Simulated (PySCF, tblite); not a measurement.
Isomers of C6H13NO2Si. Level: GFN2-xTB in tblite, geometry and Hessian alike; calculated harmonic values, unscaled, isolated species. Against measured fundamentals such values can be off by several per cent, at times by over 20. Modes of hydrogen on silicon can be 10 to 20 % off. One conformer each.

Electronic energies: PBE0/pcSseg-1 single points on the GFN2-xTB geometries (PySCF, gas phase).

| SMILES | electronic energy, lowest = 0 (kcal/mol) |
| --- | --- |
| C=CO[SiH2]CC(=O)N(C)C | 32.9 |
| C/C=C/[Si@@H](NC)OC(C)=O | 4.1 |
| CC[C@@]1(/C=N/C)CO[SiH2]O1 | 23.6 |
| CCCO[Si@@](C)(C#N)OC | 0.0 |

**Question.** How do GFN2-xTB zero-point energies change the relative energies?

**Answer.** 
| SMILES | ZPE (kcal/mol) | of it from modes above 1550 cm⁻¹ | electronic (kcal/mol) | with ZPE, lowest = 0 (kcal/mol) | lowest mode (cm⁻¹) | rings |
| --- | --- | --- | --- | --- | --- | --- |
| CCCO[Si@@](C)(C#N)OC | 115.9 | 59.0 | 0.0 | 0.0 | 14i | 0 |
| C/C=C/[Si@@H](NC)OC(C)=O | 114.0 | 60.5 | 4.1 | 2.2 | 11i | 0 |
| CC[C@@]1(/C=N/C)CO[SiH2]O1 | 115.0 | 56.0 | 23.6 | 22.7 | 42 | 1 |
| C=CO[SiH2]CC(=O)N(C)C | 113.0 | 58.9 | 32.9 | 30.0 | 34 | 0 |

The zero-point energies span 2.9 kcal/mol, from `C=CO[SiH2]CC(=O)N(C)C` to `CCCO[Si@@](C)(C#N)OC`. Slightly imaginary modes are left out of the zero-point energy: `CCCO[Si@@](C)(C#N)OC` 14.4i cm⁻¹ and `C/C=C/[Si@@H](NC)OC(C)=O` 10.5i cm⁻¹. The order is unchanged.

**Question.** And how do the electronic energies of GFN2-xTB itself compare?

**Answer.** `CCCO[Si@@](C)(C#N)OC` 36.1; `C/C=C/[Si@@H](NC)OC(C)=O` 28.0; `CC[C@@]1(/C=N/C)CO[SiH2]O1` 0.0; `C=CO[SiH2]CC(=O)N(C)C` 30.6 kcal/mol, lowest = 0. Against the energies above, taken from the same isomer `CCCO[Si@@](C)(C#N)OC`, the largest difference is 59.7 kcal/mol.

Wall-clock times with 23 atoms in the input, where recorded: PBE0/pcSseg-1 NMR shielding in PySCF (4 runs), 57 s to 2.7 min each. They ran on one thread of various Arm Neoverse and Intel Xeon processors (where recorded). Each time covers all that its run computed. Some hosts were shared, so the times are rough.
